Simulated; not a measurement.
Bh+, 106 electrons, occupied as [Rn] 5f14 6d4 7s2 (the NIST ground configuration). All-electron calculation, Dirac Kohn-Sham, PBE, spin-unpolarised, spherical densities, point nucleus; open shells are shared between the two j in proportion to 2j + 1. Program: a radial shooting solver on a logarithmic mesh with Libxc functionals.

Unscreened Slater integrals over Kohn-Sham orbitals (cm^-1). Large and small components are both included. Empty in this configuration: 7p1/2.

integral,value
"F0(6d5/2,6d5/2)",93912
"F2(6d5/2,6d5/2)",49155
"F4(6d5/2,6d5/2)",32492
"F0(6d5/2,6d3/2)",97154
"F2(6d5/2,6d3/2)",50758
"G2(6d5/2,6d3/2)",50533
"G4(6d5/2,6d3/2)",33465
"F0(6d5/2,7s1/2)",80862
"G2(6d5/2,7s1/2)",32132
"F0(6d5/2,5f7/2)",119220
"F2(6d5/2,5f7/2)",33398
"F4(6d5/2,5f7/2)",16332
"G1(6d5/2,5f7/2)",12710
"G3(6d5/2,5f7/2)",10745
"G5(6d5/2,5f7/2)",8458.7
"F0(6d5/2,7p1/2)",69990
"G3(6d5/2,7p1/2)",17730
"F0(6d3/2,6d3/2)",100800
"F2(6d3/2,6d3/2)",52945
"F0(6d3/2,7s1/2)",82629
"G2(6d3/2,7s1/2)",29321
"F0(6d3/2,5f7/2)",126810
"F2(6d3/2,5f7/2)",38216
"G3(6d3/2,5f7/2)",13343
"G5(6d3/2,5f7/2)",10411
"F0(6d3/2,7p1/2)",71060
"G1(6d3/2,7p1/2)",22189
"F0(7s1/2,7s1/2)",73604
"F0(7s1/2,5f7/2)",93679
"G3(7s1/2,5f7/2)",4295.8
"F0(7s1/2,7p1/2)",65647
"G1(7s1/2,7p1/2)",42877
"F0(5f7/2,5f7/2)",235680
"F2(5f7/2,5f7/2)",118880
"F4(5f7/2,5f7/2)",78621
"F6(5f7/2,5f7/2)",58156
"F0(5f7/2,7p1/2)",77691
"G4(5f7/2,7p1/2)",2615.8
"F0(7p1/2,7p1/2)",60132

Timing: the run behind this took 0.2 s of wall time on one thread (processor not recorded).
